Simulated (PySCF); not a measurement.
**Radial density of Rn⁺ (radon, charge +1)**

UHF, [Xe] 4f14 5d10 6s2 6p5, 2P determinant. Calculation: PySCF 2.14, in def2-SVP with the def2 core potential (60 electrons) (6s5p3d2f, 50 functions); a scalar-relativistic core potential. This is the valence pseudo-density: the core potential removes the inner electrons and smooths the orbitals near the nucleus.

```json
{"r (bohr)": "0.00222", "4πr²ρ (e/bohr)": "1.006e-05", "4πr²(ρα − ρβ)": "0.0000"}
{"r (bohr)": "0.00374", "4πr²ρ (e/bohr)": "2.767e-05", "4πr²(ρα − ρβ)": "0.0000"}
{"r (bohr)": "0.00629", "4πr²ρ (e/bohr)": "7.256e-05", "4πr²(ρα − ρβ)": "0.0000"}
{"r (bohr)": "0.0106", "4πr²ρ (e/bohr)": "0.0001701", "4πr²(ρα − ρβ)": "0.0000"}
{"r (bohr)": "0.0178", "4πr²ρ (e/bohr)": "0.0003304", "4πr²(ρα − ρβ)": "0.0000"}
{"r (bohr)": "0.0299", "4πr²ρ (e/bohr)": "0.0005416", "4πr²(ρα − ρβ)": "0.0000"}
{"r (bohr)": "0.0503", "4πr²ρ (e/bohr)": "0.0007057", "4πr²(ρα − ρβ)": "0.0000"}
{"r (bohr)": "0.0847", "4πr²ρ (e/bohr)": "0.001238", "4πr²(ρα − ρβ)": "0.0000"}
{"r (bohr)": "0.142", "4πr²ρ (e/bohr)": "0.006664", "4πr²(ρα − ρβ)": "0.0001"}
{"r (bohr)": "0.240", "4πr²ρ (e/bohr)": "0.09048", "4πr²(ρα − ρβ)": "0.0007"}
{"r (bohr)": "0.403", "4πr²ρ (e/bohr)": "2.343", "4πr²(ρα − ρβ)": "0.0190"}
{"r (bohr)": "0.678", "4πr²ρ (e/bohr)": "21.52", "4πr²(ρα − ρβ)": "0.1214"}
{"r (bohr)": "1.14", "4πr²ρ (e/bohr)": "15.94", "4πr²(ρα − ρβ)": "0.0031"}
{"r (bohr)": "1.92", "4πr²ρ (e/bohr)": "5.360", "4πr²(ρα − ρβ)": "0.6056"}
{"r (bohr)": "3.23", "4πr²ρ (e/bohr)": "1.200", "4πr²(ρα − ρβ)": "0.2027"}
{"r (bohr)": "5.42", "4πr²ρ (e/bohr)": "0.03019", "4πr²(ρα − ρβ)": "0.0032"}
{"r (bohr)": "9.12", "4πr²ρ (e/bohr)": "2.426e-05", "4πr²(ρα − ρβ)": "0.0000"}
```

Energies and moments cover only the electrons outside the core potential. Spin-orbit coupling, absent here, splits the open shell strongly.

The PySCF run behind this took 0.27 s of wall time on one thread of Arm Neoverse V1. The host was shared with other jobs. Work shared with other runs, such as the integrals, isn't counted.
